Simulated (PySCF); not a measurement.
Match each property card to its molecule.

Structures:
1. `c1oc(cn1)F`
2. `C[CH](C)[Al@@H-]1[CH2]CC[N+]1(C)C`
3. `[GeH3][GeH3]`
4. `Br[Te]Br`

Card P (geometry PBE0-D3(BJ)/def2-SVP):
* Rotational constants A, B, C: 1.535, 0.835, 0.648 GHz
* 13C chemical shifts (computed TMS as zero) by class (GIAO B97-2/pcSseg-1): 64.1 (1 C), 48.5 (1 C), 41.3 (1 C), 25.7 (1 C), 22.6 (1 C), 20.0 (1 C), 10.7 (1 C), 1.3 (1 C) ppm
* Dipole moment (B97-2/pcSseg-1): 4.49 D
* HOMO energy (B97-2/pcSseg-1): -6.00 eV
* Point group: C1
* Isotropic shieldings of nuclei other than C and H, by class (GIAO B97-2/pcSseg-1): 213 (1 N), 396 (1 Al) ppm

Card Q (geometry PBE0-D3(BJ)/def2-SVP):
* Rotational constants A, B, C: 2.654, 0.896, 0.670 GHz
* Static isotropic polarisability (CAM-B3LYP/def2-SVPD): 85.9 au
* Vertical ionisation energy (ΔSCF CAM-B3LYP/def2-SVPD): 8.79 eV
* HOMO energy (CAM-B3LYP/def2-SVPD): -7.89 eV
* Isotropic shieldings of nuclei other than C and H, by class (GIAO KT2/pcSseg-1 (def2-TZVP on Te)): 2346 (2 Br) ppm
* Strongest line among the 10 lowest singlet transitions (TDDFT CAM-B3LYP/def2-SVPD): S9 at 5.61 eV (221 nm, f = 0.133)
* Lowest singlet excitation (TDDFT CAM-B3LYP/def2-SVPD): 2.17 eV (570 nm, f = 0.001)

Card R (geometry PBE0-D3(BJ)/def2-SVP):
- Rotational constants A, B, C: 40.078, 2.092, 2.092 GHz
- Static isotropic polarisability (CAM-B3LYP/def2-SVPD): 69.2 au
- Lowest triplet excitation (Tamm–Dancoff) (TDA CAM-B3LYP/def2-SVPD): 6.47 eV
- Strongest line among the 10 lowest singlet transitions (TDDFT CAM-B3LYP/def2-SVPD): S2 at 7.53 eV (165 nm, f = 0.700)
- Point group: D3

Card S (geometry PBE0-D3(BJ)/def2-SVP):
* Rotational constants A, B, C: 9.898, 3.764, 2.727 GHz
* Point group: Cs
* Dipole moment (PBE0-D3(BJ)/def2-SVP): 0.67 D

Species are written as SMILES; each is one conformer at its optimised geometry, gas phase (atoms past krypton carry core potentials, spin–orbit coupling is left out). Electronic properties by PySCF. NMR classes are plain means over equivalent atoms (diastereotopic ones count apart unless rotation or inversion swaps them), as if these changed places fast.

Task: Which card belongs to which structure?

Result: P = 2, Q = 4, R = 3, S = 1. What ties each card to its structure:
- 1 (card S), C3H2FNO, monoisotopic mass 87.0 u, 6 heavy atoms: point group Cs; an asymmetric top with C = 2.727 GHz, the highest such constant on the cards; dipole 0.67 D.
- 2 (card P), C8H20AlN, monoisotopic mass 157.1 u, 10 heavy atoms: 8 C in 8 classes; point group C1; the least shielded carbon (64.1 ppm) is an sp3 carbon bound to nitrogen; an asymmetric top with C = 0.648 GHz, the lowest such constant on the cards; dipole 4.49 D.
- 3 (card R), Ge2H6, monoisotopic mass 153.9 u, 2 heavy atoms: point group D3; a prolate symmetric top with C = 2.092 GHz; polarisability 69.2 au for 70 electrons.
- 4 (card Q), TeBr2, monoisotopic mass 287.7 u, 3 heavy atoms: an asymmetric top with C = 0.670 GHz; polarisability 85.9 au for 122 electrons.

Wall time of the runs: KT2/pcSseg-1 Te:def2-TZVP NMR shielding (3 atoms), 13 s; PBE0-D3(BJ)/def2-SVP geometry optimisation (4 runs, 3 to 30 atoms), 16 s to 9.9 min each; TDDFT CAM-B3LYP/def2-SVPD (2 runs, 3 to 8 atoms), 16 to 29 s each; B97-2/pcSseg-1 NMR shielding (30 atoms), 2.3 min. They ran on one thread (processor not recorded). This isn't a like-for-like benchmark.
